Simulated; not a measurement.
Reactions of C5H12O, SMILES `CCCCOC`.

Program: an electronic-structure code. Geometries: PBE0-D4/def2-TZVP. ΔE: electronic, gas phase. CBS: MP2 limit from def2 TZ/QZ plus the TZ coupled-cluster correction, frozen cores. This one scheme is used for every species. For Ge outer-core shells are correlated without core-valence functions, which leaves a few kJ/mol of doubt a bond. Scalar relativity is left out up to krypton. One conformer a species, not always the lowest.

(1) Order these by ΔE at CCSD(T)/CBS, lowest first. (Estimate.)
A. `CCCCOC` + H–F → `COCCCF` + CH₄
B. `CCCCOC` + `O=CO[SiH3]` → `CC(=O)O[SiH3]` + `CCCCO`
C. `CCCCOC` + H–F → `COCF` + `CCC`
D. `CCCCOC` + CH₃SH → `CCCSC` + `COC`
E. `CCCCOC` + CH₃SH → `COCSC` + `CCC`
F. `CCCCOC` + H₂S → `CCCCS` + CH₃OH
G. `CCCCOC` + `[OH][Ge][F]` → `C[O][Ge][F]` + `CCCOC`

Largest T1 diagnostic: 0.016, for `O=CO[SiH3]`.

## Answers

(1) B (-0.73 eV), F (-0.20 eV), E (-0.03 eV), D (+0.12 eV), C (+0.22 eV), A (+0.36 eV), G (+0.57 eV).

Wall times of runs on species here: PBE0-D4/def2-TZVP vibrational analysis (18 runs), 1.2 s to 4.7 min each. They ran on 2 to 8 threads of various Arm Neoverse and Intel Xeon processors (where recorded). Some shared hosts; development build.
